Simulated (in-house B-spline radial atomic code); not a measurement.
Configurations of Lr7+, with energies counted from [Rn] (5f5/2)6 (5f7/2)4. Method: Dirac-Hartree-Fock, average of each configuration as written, Fermi nucleus of rms radius 5.94651 fm. Calculated with a B-spline radial code for spherical atoms. Energies include first-order Breit, QED and recoil terms.

Occupations are held fixed; configurations that lie above the ionisation limit could autoionise.

| configuration | E - E(ref) (eV) | highest orbital | its <r> (bohr) |
| --- | --- | --- | --- |
| [Rn] (5f5/2)5 (5f7/2)5 | 3.9141 | 6p3/2 | 1.388 |
| [Rn] (5f5/2)2 (5f7/2)8 | 10.934 | 6p3/2 | 1.385 |
| [Rn] (5f5/2)3 (5f7/2)6 (8d5/2)1 | 101.54 | 8d5/2 | 5.166 |
| [Rn] (5f5/2)6 (5f7/2)3 (10d3/2)1 | 104.76 | 10d3/2 | 9.884 |
| [Xe] 4f14 5d10 (5f5/2)5 (5f7/2)5 6s2 (6p1/2)2 (6p3/2)3 (10g9/2)1 | 116.63 | 10g9/2 | 16.48 |
| [Xe] 4f14 (5d3/2)4 (5d5/2)5 (5f5/2)2 (5f7/2)8 6s2 6p6 (9g7/2)1 | 280.51 | 9g7/2 | 12.96 |

(1) Order these further configurations by energy, lowest first.
A. [Xe] 4f14 5d10 (5f5/2)6 (5f7/2)4 6s2 (6p1/2)2 (6p3/2)3 (7g7/2)1
B. [Xe] (4f5/2)5 (4f7/2)8 5d10 (5f5/2)6 (5f7/2)4 6s2 6p6 8s1
C. [Rn] (5f5/2)2 (5f7/2)7 (7p1/2)1
D. [Rn] (5f5/2)3 (5f7/2)6 (6g9/2)1
E. [Rn] (5f5/2)6 (5f7/2)3 (7g7/2)1

(2) How far above the reference does [Xe] (4f5/2)6 (4f7/2)7 5d10 (5f5/2)2 (5f7/2)8 6s2 6p6 (7p3/2)1 lie?

Results:

(1) C (67.401 eV), E (101.82 eV), A (102.85 eV), D (105.95 eV), B (758.57 eV).

(2) 733.35 eV; its least bound orbital is 7p3/2 with <r> = 2.703 bohr.

Run times: 13 timed runs behind this needed 1.5 to 2.1 s of wall time each (median 1.8 s), on one thread (processor not recorded).
